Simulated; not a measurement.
`CCO[SiH2]OC` + `[AlH2][BH][GeH3]` → `CO[SiH2][BH][AlH2]` + `CC[O][GeH3]`  (redistribution)

Program: an electronic-structure code. Geometries: PBE0-D4/def2-TZVP. ΔE: electronic, gas phase. CCSD(T)/CBS adds triple-zeta CCSD(T) − MP2 to the extrapolated MP2 energy (def2 sets, frozen cores). Functionals use def2-TZVPP. For Ge outer-core shells are correlated without core-valence functions, which leaves a few kJ/mol of doubt a bond. Scalar relativity is left out up to krypton. Each species was taken in one conformer, which may not be the lowest.

| level | ΔE (kJ/mol) |
| --- | --- |
| B2PLYP | 103.1 |
| PBE0 | 99.0 |
| CCSD/def2-TZVPP | 104.8 |
| SCS-MP2/def2-QZVPP | 104.5 |

What does CCSD(T)/CBS give? (Best estimate.)

The calculation gave: +106.5 kJ/mol. The listed levels differ from it by -3.4, -7.5, -1.7, -2.0 kJ/mol.

Largest T1 diagnostic among the species: 0.013.

From PBE to PBE0 (25 % exact exchange), in def2-TZVPP and without D4, ΔE moves by +5.6 kJ/mol.

CCSD(T)/CBS has its own doubt, a few kJ/mol and more with outer-core shells, so smaller differences from it don't rank the levels.

Wall times of runs on species here: PBE0-D4/def2-TZVP vibrational analysis (3 runs), 77 s to 2.9 min each. They ran on 2 to 4 threads of Arm Neoverse V1 (where recorded), plus one NVIDIA H100 GPU for one of the runs. Some shared hosts and GPUs; development build.
